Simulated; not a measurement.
Reactions of `[Cl][Ti]([Cl])([Cl])[SeH]`.

Computed with an electronic-structure code on PBE0-D4/def2-TZVP structures; ΔE is electronic, products minus reactants. CCSD(T)/CBS is the MP2 limit (def2-TZVPP, def2-QZVPP) plus CCSD(T) − MP2 in def2-TZVPP, frozen cores. This one scheme is used for every species. For Se, Ti outer-core shells are correlated without core-valence functions, which leaves a few kJ/mol of doubt a bond. Scalar relativity is left out up to krypton. Each species was taken in one conformer, which may not be the lowest.

(1) Order these by ΔE at CCSD(T)/CBS, lowest first. (Best estimate.)
A. `[Cl][Ti]([Cl])([Cl])[SeH]` + NH₃ → `[NH2][Ti]([Cl])([Cl])[Cl]` + H₂Se
B. `[Cl][Ti]([Cl])([Cl])[SeH]` + `OCC(F)(F)F` → `FC(F)(F)C[O][Ti]([Cl])([Cl])[Cl]` + H₂Se
C. `[Cl][Ti]([Cl])([Cl])[SeH]` + H–F → `[F][Ti]([Cl])([Cl])[SeH]` + HCl
D. `[Cl][Ti]([Cl])([Cl])[SeH]` + `O[Si](O)(O)O` → `O[Si](O)(O)[O][Ti]([Cl])([Cl])[Cl]` + H₂Se

Largest T1 diagnostic: 0.025, for `[NH2][Ti]([Cl])([Cl])[Cl]`.

Results:

(1) D (-11.4 kcal/mol), B (-8.2 kcal/mol), C (-1.6 kcal/mol), A (+6.6 kcal/mol).

Wall-clock times of runs on species here: PBE0-D4/def2-TZVP vibrational analysis (11 runs), 1.2 s to 4.1 min each. They ran on 2 to 4 threads of various AMD EPYC and Arm Neoverse processors (where recorded), plus one NVIDIA H100 GPU for 2 of the runs. Some shared hosts and GPUs; development build.
